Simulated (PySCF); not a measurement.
## Finite-field polarisability of Cl⁺ (chlorine, charge +1)

[Ne] 3s2 3p4, high-spin 3P determinant. Computed with PySCF 2.14 in aug-cc-pV(T+d)Z with one added diffuse shell each of s, p, d, f type (7s6p5d3f, 71 functions), with the non-relativistic Hamiltonian (point nucleus). Frozen: [Ne]. Energy changes in a uniform field (μhartree):

```json
{"axis": "x", "F (au)": "0.0049", "HF": "-101.833", "MP2": "-101.408", "CCSD": "-100.840", "CCSD(T)": "-100.933"}
{"axis": "x", "F (au)": "0.0098", "HF": "-407.398", "MP2": "-405.707", "CCSD": "-403.435", "CCSD(T)": "-403.807"}
{"axis": "y", "F (au)": "0.0048", "HF": "-100.975", "MP2": "-101.853", "CCSD": "-101.590", "CCSD(T)": "-101.831"}
{"axis": "y", "F (au)": "0.0096", "HF": "-404.032", "MP2": "-407.554", "CCSD": "-406.501", "CCSD(T)": "-407.468"}
```

By symmetry the remaining axis equals x.

(1) Derive α along x at CCSD(T) from the two fields.

(2) And the mean polarisability at each level?

Answers

(1) With ΔE = −αF²/2 − γF⁴/24, α = −(16 ΔE(F) − ΔE(2F))/(6F²) = 8.407 bohr³.

(2) The components xx, yy, zz at CCSD(T) are 8.407, 8.838, 8.407, the third axis being equal by symmetry to one of the two computed. Means: HF 8.576, MP2 8.578, CCSD 8.539, CCSD(T) 8.551 bohr³.
